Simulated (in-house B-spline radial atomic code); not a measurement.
HSE06 excitations of the rutherfordium ion Rf²⁺

Method: HSE06. Computed with an all-electron radial atomic-structure program (B-spline basis): linear response of the closed shell [Rn] 5f14 7s2 with the functional's adiabatic kernel; scalar-relativistic (spin-free one-electron X2C), finite nucleus, no spin-orbit coupling, no double excitations, S, P, D and F terms only; shells from n = 5 respond. Only terms of natural parity with L up to 3 were computed.

Spin-orbit coupling is strong here, so these LS terms don't match observed levels.

Command:
```bash
python run_td.py task.json out
```
Settings (radii: box in bohr, nucleus in fm):
```
Z                        104
electrons                102
configuration            [Rn] 5f14 7s2
hamiltonian              x2c
method                   hse06
box_radius               29.48
rms_radius               5.95324
intervals                72
```

Run time, properties included: 3.7 s on 1 thread of Intel(R) Xeon(R) Platinum 8559C (Emerald Rapids) (shared host).

The lowest states, in the order of their Tamm-Dancoff energies; the method's threshold (minus the highest occupied level) is 20.637 eV. Labels give the largest channel, * marks a mixed state, and oscillator strengths are full-response dipole values. Semilocal kernels can invert the small singlet-triplet splittings of Rydberg terms. Energies in eV:

```json
{"state": "7s → 6d 3D", "full response": "0.946", "Tamm-Dancoff": "1.227", "oscillator strength": "-"}
{"state": "7s → 6d 1D", "full response": "2.320", "Tamm-Dancoff": "2.391", "oscillator strength": "-"}
{"state": "7s → 7p 3P", "full response": "6.364", "Tamm-Dancoff": "6.447", "oscillator strength": "-"}
{"state": "7s → 7p 1P", "full response": "8.009", "Tamm-Dancoff": "8.167", "oscillator strength": "2.23"}
{"state": "7s → 8s 3S", "full response": "12.335", "Tamm-Dancoff": "12.341", "oscillator strength": "-"}
{"state": "7s → 8s 1S", "full response": "?", "Tamm-Dancoff": "?", "oscillator strength": "-"}
{"state": "7s → 7d 3D", "full response": "13.657", "Tamm-Dancoff": "13.663", "oscillator strength": "-"}
{"state": "7s → 7d 1D", "full response": "13.675", "Tamm-Dancoff": "13.681", "oscillator strength": "-"}
{"state": "7s → 8p 3P", "full response": "14.766", "Tamm-Dancoff": "14.773", "oscillator strength": "-"}
{"state": "7s → 6f 3F", "full response": "14.913", "Tamm-Dancoff": "14.931", "oscillator strength": "-"}
{"state": "7s → 8p 1P", "full response": "?", "Tamm-Dancoff": "?", "oscillator strength": "?"}
{"state": "7s → 6f 1F", "full response": "15.067", "Tamm-Dancoff": "15.077", "oscillator strength": "-"}
{"state": "7s → 9s 3S", "full response": "16.630", "Tamm-Dancoff": "16.631", "oscillator strength": "-"}
{"state": "7s → 9s 1S", "full response": "16.720", "Tamm-Dancoff": "16.726", "oscillator strength": "-"}
```

Problem. Where does 7s → 8p 1P lie?

Solution. At 14.939 eV in full response, 14.958 eV in Tamm-Dancoff, oscillator strength 0.0194.

Problem. Where does 7s → 8s 1S lie?

Solution. At 12.757 eV in full response, 12.776 eV in Tamm-Dancoff.

Problem. How large is the singlet-triplet splitting of 7s → 6d (D terms) in Tamm-Dancoff?

Solution. 1.16 eV, from the unrounded values.

Problem. What polarisabilities and dispersion coefficient does the method give?

Solution. Dipole 30.64 bohr³, quadrupole 462.8 bohr⁵, C6 269.4 hartree·bohr⁶ for two such species.
